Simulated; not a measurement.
Reactions of `C[N]([GeH3])[SiH2]O`.

Program: an electronic-structure code. Geometries: PBE0-D4/def2-TZVP. ΔE: electronic, gas phase. CCSD(T)/CBS is the MP2 limit (def2-TZVPP, def2-QZVPP) plus CCSD(T) − MP2 in def2-TZVPP, frozen cores. This one scheme is used for every species. DFT in def2-TZVPP. For Ge outer-core shells are correlated without core-valence functions, which leaves a few kJ/mol of doubt a bond. Scalar relativity is left out up to krypton. Each species was taken in one conformer, which may not be the lowest.

```csv
reaction,ωB97X-V (eV)
`C[N]([GeH3])[SiH2]O` + `OC(O)=S` → `OC(=S)[O][GeH3]` + `CN[SiH2]O`,-0.28
`C[N]([GeH3])[SiH2]O` + `C1=NC1` → `[GeH3][CH]1C=N1` + `CN[SiH2]O`,0.31
`C[N]([GeH3])[SiH2]O` + H–F → `C[N]([GeH3])[SiH2]F` + H₂O,-0.53
`C[N]([GeH3])[SiH2]O` + `CO[SiH](O)O` → `CO[SiH](O)O[SiH2]O` + `C[NH][GeH3]`,-0.59
`C[N]([GeH3])[SiH2]O` → `CN[SiH2]O` + `[GeH2]`,1.88
`C[N]([GeH3])[SiH2]O` + `N=CS` → `N=C(S)[SiH2]O` + `C[NH][GeH3]`,0.72
`C[N]([GeH3])[SiH2]O` + `CC=N` → `C/C=[N]\[GeH3]` + `CN[SiH2]O`,0.17
`C[N]([GeH3])[SiH2]O` + `OC(F)(F)F` → `FC(F)(F)[O][GeH3]` + `CN[SiH2]O`,-0.32
`C[N]([GeH3])[SiH2]O` + `CO[SiH2]S` → `CO[SiH2]S[SiH2]O` + `C[NH][GeH3]`,-0.13
`C[N]([GeH3])[SiH2]O` → `C[NH][GeH3]` + `O[SiH]`,2.78
```

Give the CCSD(T)/CBS values in the same order. (Best estimate.)

Computed: -0.23, 0.31, -0.52, -0.57, 1.86, 0.73, 0.19, -0.23, -0.11, 2.73 eV.

Largest T1 diagnostic: 0.016, for `OC(O)=S`.

Wall-clock times of runs on species here: PBE0-D4/def2-TZVP vibrational analysis (15 runs), 0.8 s to 3.1 min each. They ran on 2 to 4 threads of various AMD EPYC, Arm Neoverse and Intel Xeon processors (where recorded), plus one NVIDIA H100 GPU for 2 of the runs. Some shared hosts and GPUs; development build.
